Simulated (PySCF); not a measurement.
The PySCF input:
```python
from pyscf import gto, scf, dft

mol = gto.Mole()
mol.atom = '''
    O    -0.35161916    1.37581007    0.16417676
    S    -0.15535022    0.00558506   -0.27045476
    O    -1.00118733   -1.03155471    0.25966493
    O     1.41212162   -0.39930609    0.09887398
    H     2.01108235    0.35104495    0.14555060
'''
mol.basis = 'pcseg-1'
mol.spin = 1
mol.verbose = 4
mol.build()

mf = dft.UKS(mol)
mf.xc = 'm06'
mf.kernel()
```

What does this run give for the dipole moment, Mulliken (on the basis functions themselves) charges in atom order, nuclear repulsion energy?


```
Quantity                                                                                                    Result
------------------------------------------------------------------  ----------------------------------------------
dipole moment                                                                                               2.81 D
Mulliken (on the basis functions themselves) charges in atom order  O1 -0.42, S2 0.97, O3 -0.38, O4 -0.44, H5 0.27
nuclear repulsion energy                                                                               186.2982 Eh
```

These values belong to the state on which the SCF converged, which isn't shown to be the lowest.

Roughly what does it cost on one core?

around 14 core-seconds (rough).
